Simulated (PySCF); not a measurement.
A ladder of levels

System: tetracene (C18H12), SMILES c1ccc2cc3cc4ccccc4cc3cc2c1.

All runs: gas phase, vertical, PySCF SCF with an in-house response code, density fitting, core orbitals frozen in the response. The brightest state is taken among those sought (5 to 8). Bases without diffuse functions give polarisabilities too low.

Cheaper levels gave:

```csv
level,response,geometry,HOMO / eV,LUMO / eV,S1 / eV,f(S1),brightest / eV,polarisability / bohr³,ΔSCF IP / eV,"rough CPU minutes (shared hosts, mixed chips)"
PBE0/6-31G*,TDA,GFN2-xTB,-5.06,-2.02,2.82,0.098,2.82,215,,0.5
```

Question: What do these better levels give?

```json
{"level": "PBE0/def2-TZVP", "response": "TDA", "geometry": "PBE0-D3(BJ)/def2-SVP"}
```

Answer: 
```tsv
level	response	geometry	HOMO / eV	LUMO / eV	S1 / eV	f(S1)	brightest / eV	polarisability / bohr³	ΔSCF IP / eV	rough CPU minutes (shared hosts, mixed chips)
PBE0/def2-TZVP	TDA	PBE0-D3(BJ)/def2-SVP	-5.33	-2.33	2.71	0.084	2.71	249		4
```

Timing: of two timed runs behind this (inputs of 30 atoms), the shorter took 31 s of wall time and the longer 2 min, on 1 to 2 threads of Arm Neoverse V1. The machines were shared with other jobs, which can slow a run.
